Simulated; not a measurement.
Al(NMe3)Et3 (C9H24AlN) was relaxed with PBE-D4 (def2-SVP) in these states: charge +1 doublet, neutral singlet. The geometries follow in no particular order.

A:

| atom | x (Å) | y (Å) | z (Å) |
| --- | --- | --- | --- |
| Al1 | -0.0389 | 0.2936 | -0.0816 |
| N2 | 0.6143 | -1.4296 | 0.8324 |
| C3 | -0.1516 | -1.7330 | 2.0737 |
| C4 | 0.4665 | -2.5598 | -0.1319 |
| C5 | 2.0576 | -1.2479 | 1.1652 |
| H6 | 0.2064 | -2.6829 | 2.5230 |
| H7 | -1.2275 | -1.8340 | 1.8383 |
| H8 | -0.0177 | -0.9197 | 2.8102 |
| H9 | -0.6050 | -2.7404 | -0.3381 |
| H10 | 0.9880 | -2.3186 | -1.0771 |
| H11 | 0.9053 | -3.4865 | 0.2940 |
| H12 | 2.6328 | -1.0522 | 0.2417 |
| H13 | 2.1813 | -0.3920 | 1.8564 |
| H14 | 2.4561 | -2.1604 | 1.6560 |
| C15 | -1.9801 | -0.1207 | -0.7024 |
| C16 | -2.7732 | 1.0569 | -1.2026 |
| H17 | -2.4844 | -0.7137 | 0.0857 |
| H18 | -1.6107 | -0.7849 | -1.5217 |
| H19 | -3.6751 | 0.7045 | -1.7575 |
| H20 | -3.1516 | 1.6922 | -0.3767 |
| H21 | -2.2054 | 1.6921 | -1.9135 |
| C22 | 1.2556 | 0.9210 | -1.4175 |
| C23 | 1.7552 | -0.0354 | -2.5171 |
| H24 | 2.1235 | 1.3776 | -0.8865 |
| H25 | 0.7507 | 1.7941 | -1.8950 |
| H26 | 2.3784 | 0.4885 | -3.2702 |
| H27 | 2.3876 | -0.8549 | -2.1128 |
| H28 | 0.9207 | -0.5131 | -3.0730 |
| C29 | -0.5258 | 1.6122 | 1.4559 |
| C30 | -0.6284 | 3.0228 | 0.9349 |
| H31 | 0.4038 | 1.4164 | 2.0415 |
| H32 | -1.4132 | 1.2493 | 2.0077 |
| H33 | -0.7485 | 3.7322 | 1.7889 |
| H34 | 0.2722 | 3.3479 | 0.3773 |
| H35 | -1.5191 | 3.1785 | 0.2925 |

B:

| atom | x (Å) | y (Å) | z (Å) |
| --- | --- | --- | --- |
| Al1 | -0.172 | -0.208 | 0.305 |
| N2 | 0.694 | 0.351 | -1.565 |
| C3 | 0.168 | -0.546 | -2.616 |
| C4 | 0.333 | 1.753 | -1.873 |
| C5 | 2.163 | 0.213 | -1.465 |
| H6 | 0.574 | -0.267 | -3.615 |
| H7 | -0.936 | -0.475 | -2.641 |
| H8 | 0.447 | -1.591 | -2.387 |
| H9 | -0.766 | 1.844 | -1.946 |
| H10 | 0.686 | 2.415 | -1.061 |
| H11 | 0.792 | 2.076 | -2.835 |
| H12 | 2.545 | 0.891 | -0.680 |
| H13 | 2.417 | -0.826 | -1.185 |
| H14 | 2.652 | 0.461 | -2.434 |
| C15 | -2.051 | 0.479 | 0.127 |
| C16 | -2.965 | -0.072 | 1.238 |
| H17 | -2.490 | 0.217 | -0.865 |
| H18 | -2.064 | 1.593 | 0.164 |
| H19 | -4.011 | 0.305 | 1.182 |
| H20 | -3.026 | -1.181 | 1.208 |
| H21 | -2.589 | 0.194 | 2.250 |
| C22 | 0.940 | 0.704 | 1.702 |
| C23 | 1.052 | 2.236 | 1.716 |
| H24 | 1.955 | 0.244 | 1.758 |
| H25 | 0.452 | 0.375 | 2.651 |
| H26 | 1.521 | 2.641 | 2.641 |
| H27 | 1.670 | 2.621 | 0.873 |
| H28 | 0.059 | 2.726 | 1.623 |
| C29 | 0.044 | -2.207 | 0.293 |
| C30 | -0.076 | -2.827 | 1.699 |
| H31 | 1.028 | -2.502 | -0.144 |
| H32 | -0.718 | -2.669 | -0.379 |
| H33 | 0.034 | -3.935 | 1.705 |
| H34 | 0.695 | -2.425 | 2.391 |
| H35 | -1.060 | -2.605 | 2.166 |

Question: Judge from the bond lengths which geometry belongs to which state (an estimate).

Answer: A is the charge +1 doublet (Al1–N2 2.057 Å, Al1–C29 2.083 Å, Al1–C15 2.080 Å); B is the neutral singlet (Al1–N2 2.135 Å, Al1–C29 2.010 Å, Al1–C15 2.008 Å).

Run times: of two timed runs behind this (PBE-D4/def2-SVP relaxation; inputs of 35 atoms), the shorter took 41 s of wall time and the longer 2.9 min, on 4 threads of Arm Neoverse V1. Launch command: `dft run in.yaml --threads 4 --pin off --events-out ev --progress --plain --max-ram 6963MiB`. The hosts were shared, and the program was a development build.
